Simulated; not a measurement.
Values are calculated unless marked as measured or tabulated.
Ac I, 89 electrons, occupied as [Rn] 6d1 7s2. Level of theory: scalar-relativistic Kohn-Sham, LDA (Slater exchange, Perdew-Wang correlation), spin-polarised, spherical densities, point nucleus; open shells are filled with parallel spins first (spin-orbit coupling, left out, can overturn this in heavy ions); hard spherical wall at 4 bohr (a radial shooting solver on a logarithmic mesh with Libxc functionals).

Normalised radial functions P(r) = r R(r), r in bohr:

```
   r/bohr * 6p up, o 6d down, + 7s down (the largest magnitude, 0.844, reaches the edge; | marks zero, & curves that meet)
 0.002649                             & +
 0.003533                             &  +
 0.004674                             o* +
 0.006185                             o* +
 0.008183                             o*+
  0.01083                             o &
  0.01444                             o+ *
  0.01911                            +|o  *
  0.02528                          +  |o   *
  0.03345                         +   | o  *
  0.04426                         +   |  o*
  0.05856                           + |*  o
   0.0781                          *  | +  o
   0.1033                       *     |    o+
   0.1367                        *    |  o +
   0.1809                           o+|*
   0.2394                     +o      |       *
   0.3167                      o+     |       *
   0.4224                            &|    +
   0.5589                 *           |       o   +
   0.7396                 *           |    +      o
   0.9785                  +          | *     o
    1.295           +            o    |                  *
    1.713          o             +    |                          *
    2.285   o                         |                  +   *
    3.023         o                   |           *             +
        4                             &
```

6p up: eigenvalue -10.286 eV, 4 radial nodes at r = 0.0622, 0.177, 0.412, 0.954 bohr, <r> = 1.94 bohr, 90 % of the charge inside 2.75 bohr. 6d down (empty): eigenvalue 11.187 eV, 3 radial nodes at r = 0.162, 0.439, 1.17 bohr, <r> = 2.34 bohr, 90 % of the charge inside 3.15 bohr. 7s down: eigenvalue 16.696 eV, 6 radial nodes at r = 0.0163, 0.0666, 0.171, 0.376, 0.808, 1.83 bohr, <r> = 2.52 bohr, 90 % of the charge inside 3.35 bohr.

Run time: the calculation behind this took 0.37 s on one thread (processor not recorded).
